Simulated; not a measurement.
The numbers below are computed, except where a source is named.
Species: Ds I. Configuration: [Rn] 5f14 6d9 7s1 (a chosen configuration; the ground configuration is not known). Level of theory: scalar-relativistic Kohn-Sham, PBE, spin-unpolarised, spherical densities, finite nucleus; Fermi nuclear charge, rms radius 6.05 fm (estimated from 0.836 A^(1/3) + 0.57 fm); hard spherical wall at 5 bohr (a radial shooting solver on a logarithmic mesh with Libxc functionals).

Local quantities along the radius. ELF = 1/(1 + alpha^2) is the electron localisation function; alpha = (tau - tau_W)/tau_unif compares the Pauli kinetic energy density with that of the uniform gas. tau is taken from the large components.

```
   r/bohr * ELF (the largest magnitude, 1, reaches the edge; | marks zero)
0.0009505 |                                                      *
 0.001106 |                                                      *
 0.001278 |                                                      *
 0.001488 |                                                      *
 0.001718 |                                                      *
    0.002 |                                                      *
  0.00231 |                                                      *
 0.002689 |                                                      *
 0.003106 |                                                      *
 0.003587 |                                                      *
 0.004175 |                                                     *
 0.004822 |                                                     *
 0.005614 |                                                   *
 0.006483 |                                                 *
 0.007547 |                                            *
 0.008716 |                                     *
  0.01015 |                            *
  0.01172 |                     *
  0.01364 |                  *
  0.01576 |                  *
  0.01834 |                       *
  0.02118 |                              *
  0.02446 |                                     *
  0.02848 |                                        *
  0.03289 |                                        *
  0.03829 |                                    *
  0.04422 |                            *
  0.05148 |                    *
  0.05945 |                  *
  0.06921 |                        *
  0.07993 |                                *
  0.09306 |                                     *
   0.1075 |                                    *
   0.1241 |                            *
   0.1445 |                  *
   0.1669 |                   *
   0.1943 |                             *
   0.2243 |                                     *
   0.2612 |                                     *
   0.3016 |                             *
   0.3511 |                 *
   0.4055 |                 *
   0.4721 |                            *
   0.5452 |                                   *
   0.6347 |                                 *
    0.733 |                            *
   0.8466 |                        *
   0.9855 |                        *
    1.138 |                           *
    1.325 |                             *
     1.53 |                            *
    1.781 |                         *
    2.057 |                       *
    2.395 |                    *
    2.766 |                 *
     3.22 |            *
    3.719 |      *
    4.329 |*
```

On this mesh the ELF has minima near r = 0.014, 0.059, 0.14, 0.35, 0.85 bohr, which separate the shells, and maxima near 0.033 (0.75), 0.093 (0.69), 0.26 (0.69), 0.55 (0.65), 1.3 (0.54).

Run time: the calculation behind this took 0.23 s of wall time on one thread (processor not recorded).
